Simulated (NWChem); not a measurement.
System meant: CH$_{7}$AlO; SMILES of its parts CO.[AlH3]

NWChem input:

```
start job
memory heap 200 mb stack 900 mb global 1100 mb
geometry units angstroms noautoz
  Al    -0.073851    -1.288287    -0.059769
  H     -0.710652    -1.130270    -1.526784
  H      1.377506    -1.962430     0.028895
  H     -1.099416    -1.430950     1.158616
  C     -0.338858     1.717751     0.013350
  O      0.563011     0.607503     0.235076
  H      0.129873     2.640154     0.365208
  H     -1.226337     1.502569     0.608175
  H     -0.608026     1.791461    -1.044065
  H      1.406463     0.756785    -0.223613
end
basis spherical
  * library def2-svp
end
dft
  xc pbe0
  iterations 4
  mulliken
end
task dft energy
```

End of the output:

```
    Atom       Charge   Shell Charges
 -----------   ------   -------------------------------------------------------
    1 Al  13    12.80   2.00  1.94  0.60  0.33  5.81  0.99  0.86  0.27
    2 H    1     1.18   0.64  0.53  0.01
    3 H    1     1.17   0.64  0.52  0.01
    4 H    1     1.17   0.63  0.52  0.01
    5 C    6     5.91   1.96  0.58  0.31  1.83  1.12  0.11
    6 O    8     8.02   1.97  0.87  0.56  2.72  1.88  0.02
    7 H    1     0.97   0.65  0.25  0.07
    8 H    1     0.95   0.64  0.24  0.07
    9 H    1     0.96   0.64  0.25  0.07
   10 H    1     0.88   0.55  0.15  0.18

 center of mass
 --------------
 x =   0.02758427 y =  -0.10014018 z =   0.01987509

 moments of inertia (a.u.)
 ------------------
         401.167630167113          -0.000000000000           0.000000000000
          -0.000000000000          71.923877569938          -0.000000000000
           0.000000000000          -0.000000000000         431.863001980917

     Multipole analysis of the density
     ---------------------------------

     L   x y z        total         alpha         beta         nuclear
     -   - - -        -----         -----         ----         -------
     0   0 0 0      0.000000    -17.000000    -17.000000     34.000000

     1   1 0 0      0.396045      0.198023      0.198023      0.000000
     1   0 1 0      1.991272      0.995636      0.995636      0.000000
     1   0 0 1     -0.324938     -0.162469     -0.162469      0.000000

     2   2 0 0    -21.758768    -30.136003    -30.136003     38.513237
     2   1 1 0      0.819055      2.295309      2.295309     -3.771562
     2   1 0 1     -1.273475      0.049298      0.049298     -1.372071
     2   0 2 0    -20.052809   -121.624618   -121.624618    223.196428
     2   0 1 1     -0.678461      0.103979      0.103979     -0.886420
     2   0 0 2    -23.638177    -21.958252    -21.958252     20.278327

 ------------------------------------------------------------------------
 dft energy failed                                                                                  0
 ------------------------------------------------------------------------
 ------------------------------------------------------------------------
  current input line :
    23: task dft energy
 ------------------------------------------------------------------------
 ------------------------------------------------------------------------
 This type of error is most commonly associated with calculations not reaching convergence criteria
 ------------------------------------------------------------------------
 For more information see the NWChem manual at https://nwchemgit.github.io

0:dft energy failed:Received an Error in Communication
```

Problem. What is wrong, and how is it mended?

Solution. Convergence was not reached. Cause: the SCF was allowed too few iterations. This input runs:
```
start job
memory heap 200 mb stack 900 mb global 1100 mb
geometry units angstroms noautoz
  Al    -0.073851    -1.288287    -0.059769
  H     -0.710652    -1.130270    -1.526784
  H      1.377506    -1.962430     0.028895
  H     -1.099416    -1.430950     1.158616
  C     -0.338858     1.717751     0.013350
  O      0.563011     0.607503     0.235076
  H      0.129873     2.640154     0.365208
  H     -1.226337     1.502569     0.608175
  H     -0.608026     1.791461    -1.044065
  H      1.406463     0.756785    -0.223613
end
basis spherical
  * library def2-svp
end
dft
  xc pbe0
  iterations 150
  mulliken
end
task dft energy
```
It converges to -359.53343 Ha (PBE0/def2-SVP).
